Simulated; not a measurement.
Neutral copernicium, 112 electrons, occupied as [Rn] 5f14 6d10 7s2 (a chosen configuration; the ground configuration is not known).

All-electron calculation, scalar-relativistic Kohn-Sham, r2SCAN, spin-polarised, spherical densities, finite nucleus; meta-GGA in the generalised Kohn-Sham scheme; Fermi nuclear charge, rms radius 6.07 fm (estimated from 0.836 A^(1/3) + 0.57 fm). Program: a radial shooting solver on a logarithmic mesh with Libxc functionals.

Energy parts (hartree):
part                        energy
total                  -46915.1857
kinetic                 62086.9283
electron-nucleus      -125042.0253
Hartree                 16722.0015
exchange-correlation     -682.0902

Orbitals (lengths in bohr, moments of r in powers of bohr; r(max) is where P^2 peaks):
| orbital | occ. | eigenvalue (hartree) | r(max) |
|---|---|---|---|
| 1s | 2 | -7068.276 | 0.005268 |
| 2s | 2 | -1440.363 | 0.03428 |
| 2p | 6 | -1082.117 | 0.03184 |
| 3s | 2 | -386.5167 | 0.09929 |
| 3p | 6 | -290.7513 | 0.1079 |
| 3d | 10 | -232.4280 | 0.08954 |
| 4s | 2 | -110.5204 | 0.2203 |
| 4p | 6 | -79.48582 | 0.2465 |
| 4d | 10 | -57.20275 | 0.2494 |
| 4f | 14 | -36.54296 | 0.2105 |
| 5s | 2 | -28.51853 | 0.4402 |
| 5p | 6 | -18.27747 | 0.5037 |
| 5d | 10 | -10.15763 | 0.5536 |
| 6s | 2 | -5.05085 | 0.8739 |
| 5f | 14 | -2.70565 | 0.6118 |
| 6p | 6 | -2.30013 | 1.062 |
| 7s | 2 | -0.35328 | 2.070 |
| 6d | 10 | -0.30894 | 1.389 |

The highest occupied level is 6d at -8.407 eV. Summed over all electrons, <r^2> = 77.53 bohr^2, which gives a Langevin (diamagnetic) susceptibility term of -61.4 x 10^-6 cm^3/mol. The electron density at the nucleus is 4.052e+07 e/bohr^3 (large components only). The density falls to 0.001 e/bohr^3 at r = 4.27 bohr.

Cost: the run behind this took 0.41 s (wall time) on one thread (processor not recorded).
